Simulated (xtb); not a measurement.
Here is a job for xtb.
```
$ xtb mol.xyz --gfn 2 --chrg 1 --opt vtight --json

# file mol.xyz
3

Sb     0.80578128     0.37399728     0.30623223
F     -0.56677264     0.79256217    -1.02230105
F     -0.26923904    -1.15661638     0.67524249
```

What does this run give for the total energy at the end of the optimisation, HOMO-LUMO gap?


```
Property                                             Value
-------------------------------------------  -------------
total energy at the end of the optimisation  -11.229154 Ha
HOMO-LUMO gap                                      2.90 eV
```
